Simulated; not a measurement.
A set of 12 reactions (carbene extrusion), with CCSD(T)/CBS values in kJ/mol:

| reaction | ΔE |
| --- | --- |
| `CC1(C)C=C1` → `CC1C=C1` + `[CH2]` (triplet) | 445.7 |
| `CC(N)[SiH2]F` → `[CH2]` (triplet) + `NC[SiH2]F` | 438.0 |
| `C#CC(C)O` → `C#CCO` + `[CH2]` (triplet) | 451.7 |
| `[CH3][In]([CH3])[SH]` → `[CH2]` (triplet) + `[CH3][InH][SH]` | 465.4 |
| `CC(N)(F)S` → `[CH2]` (triplet) + `NC(F)S` | 467.5 |
| `CC1BC[SiH2]1` → `B1C[SiH2]C1` + `[CH2]` (triplet) | 428.7 |
| `C[B]([InH2])CF` → `C[BH][InH2]` + `[CH]F` | 417.9 |
| `BCOC[SiH3]` → `BCO[SiH3]` + `[CH2]` (triplet) | 287.3 |
| `C[O][Al]([CH3])[Cl]` → `C[O][AlH][Cl]` + `[CH2]` (triplet) | 484.8 |
| `C[O][W]([OH])([OH])([OH])([Cl])[O]C` → `[CH2]` (triplet) + `C[O][W]([OH])([OH])([OH])([OH])[Cl]` | 403.2 |
| `BCC(C)[SiH3]` → `BCC[SiH3]` + `[CH2]` (triplet) | 433.9 |
| `C[O][Mo](=[NH])(=[NH])[F]` → `[CH2]` (triplet) + `[NH]=[Mo](=[NH])([OH])[F]` | 388.3 |

Isolated molecules relaxed with PBE0-D4/def2-TZVP; ΔE leaves out vibrations. CBS: MP2 limit from def2 TZ/QZ plus the TZ coupled-cluster correction, frozen cores. This one scheme is used for every species. DFT in def2-TZVPP. B3LYP here is the variant with VWN-RPA as its local correlation; programs differ in this. Triplets are unrestricted, without spin–orbit coupling. def2 core potentials past Kr. For In, Mo, W outer-core shells are correlated without core-valence functions, which leaves a few kJ/mol of doubt a bond. One conformer a species, not always the lowest.

Give the mean, mean absolute and largest difference (level minus CCSD(T)/CBS, kJ/mol) for: PBE-D4, r2SCAN-D4, PBE0-D4, B2PLYP, PBE, r2SCAN, B3LYP, HF/def2-TZVPP, MP2/def2-TZVPP, CCSD/def2-TZVPP, CCSD(T)/def2-TZVPP, HF/def2-QZVPP, SCS-MP2/def2-QZVPP, CCSD/CBS(def2). (Estimate.)

The calculation gave: 
| level | mean | mean absolute | largest |
| --- | --- | --- | --- |
| PBE-D4 | 8.1 | 8.2 | 24.2 |
| r2SCAN-D4 | -18.4 | 22.3 | -28.1 |
| PBE0-D4 | -0.3 | 5.8 | 24.6 |
| B2PLYP | -9.8 | 9.8 | -14.1 |
| PBE | 0.8 | 4.9 | 17.3 |
| r2SCAN | -20.5 | 24.0 | -29.7 |
| B3LYP | -17.9 | 17.9 | -25.4 |
| HF/def2-TZVPP | -143.2 | 143.2 | -159.7 |
| MP2/def2-TZVPP | 3.7 | 4.4 | 20.8 |
| CCSD/def2-TZVPP | -22.0 | 22.0 | -25.5 |
| CCSD(T)/def2-TZVPP | -10.5 | 10.5 | -12.9 |
| HF/def2-QZVPP | -143.3 | 143.3 | -160.1 |
| SCS-MP2/def2-QZVPP | 8.9 | 8.9 | 11.9 |
| CCSD/CBS(def2) | -11.5 | 11.5 | -13.7 |

The largest T1 diagnostic in the set is 0.022, for `[NH]=[Mo](=[NH])([OH])[F]` (customary mark 0.02).

CCSD(T)/CBS is a level of theory with its own doubt, and the functionals carry their triple-zeta basis error, so these figures describe this set and don't rank the functionals.

Wall times of runs on species here (3 to 18 atoms): PBE-D4/def2-TZVPP single point (26 runs), 0.5 to 6 s each on 2 to 4 threads, plus one NVIDIA H100 GPU for 2 of the runs; r2SCAN-D4/def2-TZVPP single point (26 runs), 0.91 to 12 s each on 2 to 4 threads, plus one NVIDIA H100 GPU for 2 of the runs; PBE0-D4/def2-TZVP relaxation (26 runs), 2.4 s to 3 min each on 2 to 4 threads, plus one NVIDIA H100 GPU for 2 of the runs; PBE0-D4/def2-TZVP vibrational analysis (24 runs), 1.9 s to 6.1 min each on 2 to 4 threads, plus one NVIDIA H100 GPU for one of the runs. They ran on various AMD EPYC, Arm Neoverse and Intel Xeon processors (where recorded). Some hosts and some GPUs were shared, so the times are rough. The program was a development build.
